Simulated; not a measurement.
Consider the substitution at a C–Cl bond: `C[C](F)(Cl)[GeH3]` + H–F → `C[C](F)(F)[GeH3]` + HCl.

Calculated with an electronic-structure code (gas phase, PBE0-D4/def2-TZVP geometries, no zero-point term in ΔE). CCSD(T)/CBS is the MP2 limit (def2-TZVPP, def2-QZVPP) plus CCSD(T) − MP2 in def2-TZVPP, frozen cores. This one scheme is used for every species. For Ge outer-core shells are correlated without core-valence functions, which leaves a few kJ/mol of doubt a bond. Scalar relativity is left out up to krypton.

```csv
level,ΔE (kJ/mol)
MP2/def2-TZVPP,8.2
CCSD/def2-TZVPP,-8.2
CCSD(T)/def2-TZVPP,-4.1
HF/def2-QZVPP,-26.2
```

What does CCSD(T)/CBS give? (Best estimate.)

Computed: +3.6 kJ/mol. The listed levels differ from it by 4.6, -11.8, -7.7, -29.8 kJ/mol.

Largest T1 diagnostic among the species: 0.012.

In def2-TZVPP, CCSD(T) changes the Hartree–Fock value by +22.3 kJ/mol (the triples alone add +4.1 kJ/mol) and MP2 changes it by +34.6 kJ/mol. The D4 term adds +8.2 kJ/mol with B3LYP and +4.3 kJ/mol with PBE0; it sums over pairs of atoms, weighted by their polarisabilities, and B3LYP, whose exchange is more repulsive, gets the larger term.

B3LYP here is the variant with VWN-RPA as its local correlation; programs differ in this.

CCSD(T)/CBS has its own doubt, a few kJ/mol and more with outer-core shells, so smaller differences from it don't rank the levels.

Wall times of runs on species here (2 to 11 atoms): CCSD(T)/def2-QZVPP single point (2 runs), 0.75 to 0.95 s each on 2 threads; MP2/def2-QZVPP single point (2 runs), 6 to 29 s each on 2 to 4 threads, plus one NVIDIA H100 GPU for one of the runs. They ran on AMD EPYC 7R13 or Arm Neoverse V2 (where recorded). Some hosts and some GPUs were shared, and the program was a development build.
